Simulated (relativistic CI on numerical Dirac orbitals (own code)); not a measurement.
## Inner-shell lines of Bk⁸⁴⁺

Computed by Dirac-Coulomb-Breit CI, orbitals from a KLI potential per configuration, model QED (radiative potential, 1s self-energy scaled to tabulated hydrogen-like ionisation energies), valence Slater integrals scaled by 0.9 (own radial code, finite nucleus).

CI space (outside the closed core 1s2 2s2): 2p⁶3s²3p, 2p⁵3s²3p3d, 2p⁵3s²3p4s, 2p⁵3s²3p4d, 2p⁵3s3p²4s, 2p⁶3s3p². Levels of other configurations are missing.

The table holds the strongest lines. The upper levels have an inner-shell vacancy. Auger decay, open to those above the ionisation limit, is not computed, and radiative decays to configurations outside the model are missing too. Absolute energies can be off by a few tenths of a per cent, and at this charge the scaling can make term splittings too narrow, so close lines can change order. LS names give the leading component, which can be well under half, for lower levels too. Brackets number the levels in order of energy.

| λ (Å) | Upper | Lower | A (s⁻¹) | gA (s⁻¹) |
| --- | --- | --- | --- | --- |
| 0.778513 | 2p⁵3s²3p3d ⁴D3/2 [13] | 2p⁶3s²3p ²P°1/2 [1] | 4.91e+14 | 1.96e+15 |
| 0.776962 | 2p⁵3s²3p3d ⁴D5/2 [31] | 2p⁶3s²3p ²P°3/2 [3] | 3.16e+14 | 1.90e+15 |
| 0.776858 | 2p⁵3s²3p3d ²D3/2 [32] | 2p⁶3s²3p ²P°3/2 [3] | 4.35e+14 | 1.74e+15 |
| 0.763546 | 2p⁵3s²3p3d ²D5/2 [40] | 2p⁶3s²3p ²P°3/2 [3] | 2.06e+14 | 1.24e+15 |
| 0.762918 | 2p⁵3s²3p3d ²P3/2 [43] | 2p⁶3s²3p ²P°3/2 [3] | 3.19e+14 | 1.28e+15 |
| 0.762151 | 2p⁵3s²3p3d ²P1/2 [45] | 2p⁶3s²3p ²P°3/2 [3] | 7.61e+14 | 1.52e+15 |
| 0.761656 | 2p⁵3s²3p3d ²D5/2 [47] | 2p⁶3s²3p ²P°3/2 [3] | 2.65e+15 | 1.59e+16 |
| 0.761263 | 2p⁵3s²3p3d ²P1/2 [24] | 2p⁶3s²3p ²P°1/2 [1] | 8.45e+15 | 1.69e+16 |
| 0.761022 | 2p⁵3s²3p3d ²D3/2 [25] | 2p⁶3s²3p ²P°1/2 [1] | 8.36e+15 | 3.34e+16 |
| 0.760568 | 2p⁵3s²3p3d ²D5/2 [49] | 2p⁶3s²3p ²P°3/2 [3] | 4.86e+15 | 2.91e+16 |
| 0.760334 | 2p⁵3s²3p3d ²P3/2 [50] | 2p⁶3s²3p ²P°3/2 [3] | 8.04e+15 | 3.22e+16 |
| 0.760133 | 2p⁵3s²3p3d ²S1/2 [51] | 2p⁶3s²3p ²P°3/2 [3] | 7.71e+15 | 1.54e+16 |
| 0.758556 | 2p⁵3s²3p3d ²D5/2 [52] | 2p⁶3s²3p ²P°3/2 [3] | 7.54e+14 | 4.52e+15 |
| 0.609318 | 2p⁵3s3p²4s ²F°7/2 [99] | 2p⁶3s3p² ²D5/2 [5] | 1.95e+14 | 1.56e+15 |
| 0.589935 | 2p⁵3s²3p3d ²D3/2 [62] | 2p⁶3s²3p ²P°1/2 [1] | 4.04e+15 | 1.62e+16 |
| 0.589684 | 2p⁵3s²3p3d ⁴D3/2 [118] | 2p⁶3s²3p ²P°3/2 [3] | 4.47e+14 | 1.79e+15 |
| 0.589171 | 2p⁵3s²3p3d ²P3/2 [121] | 2p⁶3s²3p ²P°3/2 [3] | 4.64e+15 | 1.85e+16 |
| 0.589149 | 2p⁵3s²3p3d ²P1/2 [63] | 2p⁶3s²3p ²P°1/2 [1] | 5.02e+15 | 1.00e+16 |
| 0.588983 | 2p⁵3s²3p3d ²D5/2 [122] | 2p⁶3s²3p ²P°3/2 [3] | 4.93e+15 | 2.96e+16 |
| 0.58895 | 2p⁵3s²3p3d ⁴P1/2 [123] | 2p⁶3s²3p ²P°3/2 [3] | 5.04e+15 | 1.01e+16 |
| 0.588171 | 2p⁵3s²3p3d ²D3/2 [64] | 2p⁶3s²3p ²P°1/2 [1] | 9.81e+14 | 3.92e+15 |
| 0.582703 | 2p⁵3s²3p4d ²P1/2 [78] | 2p⁶3s²3p ²P°1/2 [1] | 3.59e+15 | 7.18e+15 |
| 0.582678 | 2p⁵3s²3p4d ²D3/2 [79] | 2p⁶3s²3p ²P°1/2 [1] | 3.52e+15 | 1.41e+16 |
| 0.582464 | 2p⁵3s²3p4d ²D5/2 [142] | 2p⁶3s²3p ²P°3/2 [3] | 1.29e+15 | 7.74e+15 |
| 0.582341 | 2p⁵3s²3p4d ²P3/2 [145] | 2p⁶3s²3p ²P°3/2 [3] | 1.72e+15 | 6.87e+15 |
| 0.582148 | 2p⁵3s²3p4d ²S1/2 [147] | 2p⁶3s²3p ²P°3/2 [3] | 3.49e+15 | 6.98e+15 |
| 0.58205 | 2p⁵3s²3p4d ²P3/2 [149] | 2p⁶3s²3p ²P°3/2 [3] | 1.79e+15 | 7.14e+15 |
| 0.582037 | 2p⁵3s²3p4d ²D5/2 [150] | 2p⁶3s²3p ²P°3/2 [3] | 1.62e+15 | 9.72e+15 |
| 0.580135 | 2p⁵3s²3p4d ²D5/2 [158] | 2p⁶3s²3p ²P°3/2 [3] | 5.96e+14 | 3.58e+15 |
| 0.473202 | 2p⁵3s²3p4d ²D3/2 [185] | 2p⁶3s²3p ²P°1/2 [1] | 1.26e+15 | 5.05e+15 |
| 0.473112 | 2p⁵3s²3p4d ²P1/2 [186] | 2p⁶3s²3p ²P°1/2 [1] | 2.15e+15 | 4.30e+15 |
| 0.472629 | 2p⁵3s²3p4d ²P3/2 [215] | 2p⁶3s²3p ²P°3/2 [3] | 1.90e+15 | 7.59e+15 |
| 0.472566 | 2p⁵3s²3p4d ²D5/2 [216] | 2p⁶3s²3p ²P°3/2 [3] | 2.07e+15 | 1.24e+16 |
| 0.47252 | 2p⁵3s²3p4d ⁴P1/2 [217] | 2p⁶3s²3p ²P°3/2 [3] | 1.99e+15 | 3.98e+15 |
| 0.471889 | 2p⁵3s²3p4d ²D3/2 [187] | 2p⁶3s²3p ²P°1/2 [1] | 8.78e+14 | 3.51e+15 |

Cost: the calculation behind this took 0.48 s of wall time on one thread (processor not recorded).
